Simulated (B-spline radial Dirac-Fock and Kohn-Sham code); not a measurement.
Widths and yields of inner-shell holes in Cm⁴⁺

System: curium as Cm⁴⁺, configuration [Rn] 5f6, inside a Watson sphere of charge -4 and radius 1.8 Å (a model of the Madelung potential; inside it an electron's potential energy is raised by 32.0 eV).

Method: independent-particle rates on relativistic LDA orbitals of the hole state (multipoles up to L = 3, Coulomb Auger matrix elements, transition energies from Dirac-Fock). Computed with a B-spline atomic structure program.

Partial widths are in eV. Coster-Kronig decay leaves a hole in the same principal shell; its rates are the weakest part of the model, often 1.5 to 2.5 times too large and more for N holes. Holes without an open Auger channel, or with an unreliable SCF state, are not listed.

| hole | radiative | Auger | Coster-Kronig | total | fluorescence yield | lifetime (fs) |
| --- | --- | --- | --- | --- | --- | --- |
| 1s | 108 | 2.22 | 0 | 110 | 0.980 | 0.00599 |
| 2s | 3.06 | 2.31 | 11.5 | 16.9 | 0.182 | 0.0390 |
| 2p1/2 | 5.24 | 3.14 | 2.53 | 10.9 | 0.480 | 0.0603 |
| 2p3/2 | 4.37 | 4.82 | 0 | 9.18 | 0.476 | 0.0717 |
| 3s | 0.151 | 1.75 | 18.1 | 20.0 | 0.00755 | 0.0329 |
| 3p1/2 | 0.162 | 1.85 | 13.4 | 15.4 | 0.0105 | 0.0427 |
| 3p3/2 | 0.182 | 2.67 | 8.61 | 11.5 | 0.0158 | 0.0574 |
| 3d3/2 | 0.240 | 3.67 | 0.353 | 4.26 | 0.0564 | 0.155 |
| 3d5/2 | 0.221 | 3.94 | 0 | 4.16 | 0.0531 | 0.158 |
| 4s | 0.00955 | 0.514 | 15.1 | 15.6 | 0.000610 | 0.0421 |
| 4p1/2 | 0.0116 | 0.556 | 11.7 | 12.3 | 0.000940 | 0.0535 |
| 4p3/2 | 0.00806 | 0.636 | 8.60 | 9.25 | 0.000872 | 0.0712 |
| 4d3/2 | 0.00541 | 0.756 | 5.20 | 5.96 | 0.000908 | 0.110 |
| 4d5/2 | 0.00415 | 0.866 | 5.60 | 6.47 | 0.000641 | 0.102 |
| 4f5/2 | 0.000185 | 0.446 | 0 | 0.446 | 0.000413 | 1.47 |
| 4f7/2 | 0.000166 | 0.526 | 0 | 0.526 | 0.000315 | 1.25 |
